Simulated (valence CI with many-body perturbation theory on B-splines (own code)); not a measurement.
E1 line list for Pa⁸⁺

Calculated by configuration interaction combined with many-body perturbation theory (CI+MBPT): five valence electrons over a frozen Dirac-Fock core [Xe] 4f14 5d10, a basis of 7 s, 7 p, 7 d, 7 f, 4 g, 2 h functions for each j, with the one-electron correlation potential Σ1 (screened to all orders), the two-electron term Σ2, the three-electron term Σ3, Breit, model QED; selected single and double excitations, second order for the rest, scaled by the run's own slope (own B-spline code, finite nucleus).

No measured levels were compared; by estimate levels hold to about 250 cm⁻¹ or 0.2 % of their energy and the worst to 1 %, as in measured heavy ions of charge 2 to 7; those with d or f electrons hold less well. Among the levels kept, up to 1800 cm⁻¹ of a level comes from second order outside the variational space, and about a tenth of that is noise between levels of different J, which matters for small intervals.

Lines 151 to 200 of 521 in falling wavelength, among levels below 53.334 eV, chosen from the strongest by gf and those to the six lowest levels. Wavelengths and rates use the calculated energies, so an error of 400 cm⁻¹ moves a line at 592.3 Å by 0.24 % and its rate by three times that or more. Electric multipoles are in the length gauge, E1 and E2 with the static RPA response of the core. Weak lines are less certain than strong ones. Lines between different terms over intervals too small for the method are left out, as are lines whose strength nearly cancels. Where a level lies close to another of its J and parity, the split of strength between their lines is uncertain. The highest levels of a list are the least certain.

Levels are named by their leading jj configuration (3d3/2^4 stands for four electrons in 3d with j = 3/2), which in mixed levels can hold well under half, so a name can repeat and another be missing. Letters in brackets count levels of one name in rising energy.

| λ vac (Å) | Upper | Lower | A (s⁻¹) | S (a.u.) |
| --- | --- | --- | --- | --- |
| 592.3 | (6s^2 6p1/2^2 6d5/2) J=5/2 | (6s^2 6p1/2 6p3/2^2) J=3/2 | 2.09e+08 | 1.29e-01 |
| 588.3 | (5f7/2 6s 6p1/2^2 6p3/2) J=9/2 [b] | (5f7/2 6s^2 6p1/2 6p3/2) J=11/2 | 1.39e+09 | 1.40e+00 |
| 578.9 | (5f5/2 6s 6p1/2^2 6p3/2) J=7/2 [b] | (5f5/2 6s^2 6p1/2 6p3/2) J=9/2 | 6.14e+08 | 4.70e-01 |
| 574.5 | (6s 6p1/2 6p3/2^3) J=5/2 | (5f5/2 6s^2 6p1/2 6p3/2) J=5/2 [b] | 3.74e+08 | 2.10e-01 |
| 574.2 | (5f5/2 6s 6p1/2^2 6p3/2) J=3/2 [b] | (5f5/2 6s^2 6p1/2 6p3/2) J=3/2 [b] | 8.79e+08 | 3.28e-01 |
| 568.1 | (5f7/2 6s 6p1/2^2 6p3/2) J=5/2 [b] | (5f7/2 6s^2 6p1/2 6p3/2) J=7/2 [b] | 5.28e+08 | 2.87e-01 |
| 562.5 | (6s 6p1/2^2 6p3/2^2) J=3/2 | (6s^2 6p1/2 6p3/2^2) J=5/2 | 1.03e+09 | 3.61e-01 |
| 562.3 | (5f7/2 6s 6p1/2^2 6p3/2) J=9/2 [b] | (5f7/2 6s^2 6p1/2 6p3/2) J=9/2 [a] | 6.80e+08 | 5.96e-01 |
| 548.8 | (6s 6p1/2^2 6p3/2^2) J=3/2 | (6s^2 6p1/2 6p3/2^2) J=3/2 | 5.19e+08 | 1.70e-01 |
| 539.3 | (6s^2 6p1/2^2 7p3/2) J=3/2 | (6s 6p1/2^2 6p3/2^2) J=5/2 | 3.33e+09 | 1.03e+00 |
| 514.5 | (6s^2 6p1/2^2 7p3/2) J=3/2 | (6s^2 6p1/2^2 6d3/2) J=3/2 | 1.05e+09 | 2.82e-01 |
| 488.6 | (6s^2 6p1/2 6p3/2 6d3/2) J=5/2 [a] | (5f5/2 6s^2 6p1/2^2) J=5/2 | 2.86e+08 | 9.86e-02 |
| 485.0 | (6s^2 6p1/2 6p3/2 6d3/2) J=3/2 [a] | (5f5/2 6s^2 6p1/2^2) J=5/2 | 2.33e+08 | 5.25e-02 |
| 481.6 | (5f5/2 6s^2 6p1/2 6d3/2) J=9/2 | (5f5/2 6s^2 6p1/2 6p3/2) J=9/2 | 4.49e+08 | 2.48e-01 |
| 478.7 | (5f7/2 6s 6p1/2 6p3/2^2) J=9/2 | (5f7/2 6s^2 6p1/2 6p3/2) J=9/2 [b] | 4.99e+08 | 2.70e-01 |
| 471.4 | (5f7/2 6s^2 6p1/2 6d3/2) J=11/2 | (5f7/2 6s^2 6p1/2 6p3/2) J=11/2 | 3.71e+08 | 2.30e-01 |
| 465.2 | (5f7/2 6s 6p1/2 6p3/2^2) J=7/2 [a] | (5f5/2 6s^2 6p1/2 6p3/2) J=7/2 [b] | 1.11e+09 | 4.39e-01 |
| 461.3 | (6s^2 6p1/2 6p3/2 6d3/2) J=3/2 [a] | (6s^2 6p1/2 6p3/2^2) J=5/2 | 5.66e+08 | 1.10e-01 |
| 459.4 | (5f5/2 6s^2 6p1/2 6d5/2) J=9/2 | (5f5/2 6s^2 6p1/2 6p3/2) J=7/2 [b] | 3.81e+08 | 1.82e-01 |
| 458.7 | (5f5/2 6s 6p1/2^2 6p3/2) J=7/2 [a] | (5f7/2 6s^2 6p1/2^2) J=7/2 | 1.16e+08 | 4.42e-02 |
| 455.4 | (6s^2 6p1/2 6p3/2 6d5/2) J=7/2 [a] | (5f5/2 6s^2 6p1/2^2) J=5/2 | 1.11e+08 | 4.13e-02 |
| 455.1 | (6s^2 6p1/2^2 6d3/2) J=3/2 | (6s^2 6p1/2^2 6p3/2) J=3/2 | 7.08e+08 | 1.32e-01 |
| 453.2 | (5f7/2 6s^2 6p1/2 6d5/2) J=5/2 | (5f7/2 6s^2 6p1/2 6p3/2) J=5/2 [b] | 2.03e+09 | 5.58e-01 |
| 452.1 | (6s^2 6p1/2 6p3/2 6d3/2) J=3/2 [a] | (6s^2 6p1/2 6p3/2^2) J=3/2 | 2.75e+08 | 5.02e-02 |
| 450.7 | (6s^2 6p1/2 6p3/2 6d3/2) J=1/2 [a] | (6s^2 6p1/2 6p3/2^2) J=3/2 | 4.86e+08 | 4.39e-02 |
| 450.4 | (6s^2 6p1/2 6p3/2 6d3/2) J=7/2 | (6s^2 6p1/2 6p3/2^2) J=5/2 | 2.46e+08 | 8.88e-02 |
| 449.8 | (5f5/2 6s^2 6p1/2 6d5/2) J=9/2 | (5f7/2 6s^2 6p1/2 6p3/2) J=7/2 [b] | 6.95e+08 | 3.12e-01 |
| 449.8 | (5f7/2 6s 6p1/2 6p3/2^2) J=3/2 [c] | (5f7/2 6s^2 6p1/2 6p3/2) J=3/2 | 1.12e+09 | 2.02e-01 |
| 449.2 | (5f7/2 6s 6p1/2 6p3/2^2) J=13/2 | (5f7/2 6s^2 6p1/2 6p3/2) J=11/2 | 7.41e+08 | 4.64e-01 |
| 449.1 | (5f7/2 6s^2 6p1/2 6d3/2) J=7/2 [b] | (5f7/2 6s^2 6p1/2 6p3/2) J=5/2 [b] | 6.25e+08 | 2.24e-01 |
| 448.5 | (5f7/2 6s^2 6p1/2 6d3/2) J=11/2 | (5f5/2 6s^2 6p1/2 6p3/2) J=9/2 | 9.89e+08 | 5.28e-01 |
| 447.9 | (5f5/2 6s 6p1/2^2 6p3/2) J=5/2 [b] | (5f5/2 6s^2 6p1/2^2) J=5/2 | 3.40e+08 | 9.05e-02 |
| 447.6 | (5f7/2 6s^2 6p1/2 6d5/2) J=9/2 [a] | (5f7/2 6s^2 6p1/2 6p3/2) J=9/2 [b] | 2.08e+09 | 9.20e-01 |
| 447.2 | (5f5/2 6s 6p1/2^2 6p3/2) J=7/2 [a] | (5f5/2 6s^2 6p1/2^2) J=5/2 | 1.15e+08 | 4.05e-02 |
| 445.9 | (5f7/2 6s 6p1/2 6p3/2^2) J=9/2 | (5f5/2 6s^2 6p1/2 6p3/2) J=9/2 | 3.85e+08 | 1.68e-01 |
| 445.2 | (5f7/2 6s 6p1/2 6p3/2^2) J=7/2 [a] | (5f7/2 6s^2 6p1/2 6p3/2) J=5/2 [a] | 5.15e+08 | 1.79e-01 |
| 444.2 | (5f5/2^2 6s 6p1/2^2) J=7/2 | (5f5/2 6s^2 6p1/2 6p3/2) J=5/2 [b] | 5.44e+08 | 1.88e-01 |
| 441.3 | (5f7/2 6s 6p1/2 6p3/2^2) J=11/2 [c] | (5f7/2 6s^2 6p1/2 6p3/2) J=11/2 | 1.10e+09 | 5.62e-01 |
| 441.0 | (6s^2 6p3/2^2 6d3/2) J=7/2 | (5f5/2 6s^2 6p1/2 6p3/2) J=7/2 [b] | 5.41e+08 | 1.83e-01 |
| 440.9 | (5f5/2 5f7/2 6s 6p1/2^2) J=11/2 | (5f7/2 6s^2 6p1/2 6p3/2) J=9/2 [b] | 8.56e+08 | 4.35e-01 |
| 440.3 | (5f7/2 6s 6p1/2 6p3/2^2) J=7/2 [b] | (5f5/2 6s^2 6p1/2 6p3/2) J=7/2 [b] | 6.04e+08 | 2.03e-01 |
| 437.8 | (5f7/2 6s^2 6p1/2 6d3/2) J=9/2 [b] | (5f5/2 6s^2 6p1/2 6p3/2) J=7/2 [b] | 9.62e+08 | 3.98e-01 |
| 437.3 | (6s 6p1/2^2 6p3/2^2) J=5/2 | (6s^2 6p1/2^2 6p3/2) J=3/2 | 7.43e+08 | 1.84e-01 |
| 436.9 | (5f5/2 6s^2 6p1/2 6d5/2) J=9/2 | (5f7/2 6s^2 6p1/2 6p3/2) J=9/2 [a] | 5.59e+08 | 2.30e-01 |
| 436.7 | (5f5/2 6s^2 6p1/2 6d5/2) J=7/2 | (5f5/2 6s^2 6p1/2 6p3/2) J=7/2 [b] | 7.85e+08 | 2.58e-01 |
| 436.3 | (5f7/2 6s^2 6p1/2 6d5/2) J=9/2 [a] | (5f7/2 6s^2 6p1/2 6p3/2) J=7/2 [b] | 1.51e+09 | 6.20e-01 |
| 435.2 | (6s^2 6p1/2 6p3/2 6d3/2) J=5/2 [b] | (5f5/2 6s^2 6p1/2^2) J=5/2 | 8.57e+08 | 2.09e-01 |
| 434.8 | (6s^2 6p1/2 6p3/2 6d5/2) J=3/2 [a] | (6s^2 6p1/2 6p3/2^2) J=3/2 | 2.33e+08 | 3.78e-02 |
| 434.4 | (5f5/2 5f7/2 6s 6p1/2^2) J=9/2 [a] | (5f7/2 6s^2 6p1/2 6p3/2) J=9/2 [b] | 5.20e+08 | 2.10e-01 |
| 433.9 | (5f7/2 6s 6p1/2^2 6p3/2) J=7/2 [a] | (5f7/2 6s^2 6p1/2^2) J=7/2 | 7.72e+08 | 2.49e-01 |

Time and hardware: the run behind this took 20 min of wall time on one thread of Intel Xeon 6975P-C (Granite Rapids). The host was shared, so the time is rough.
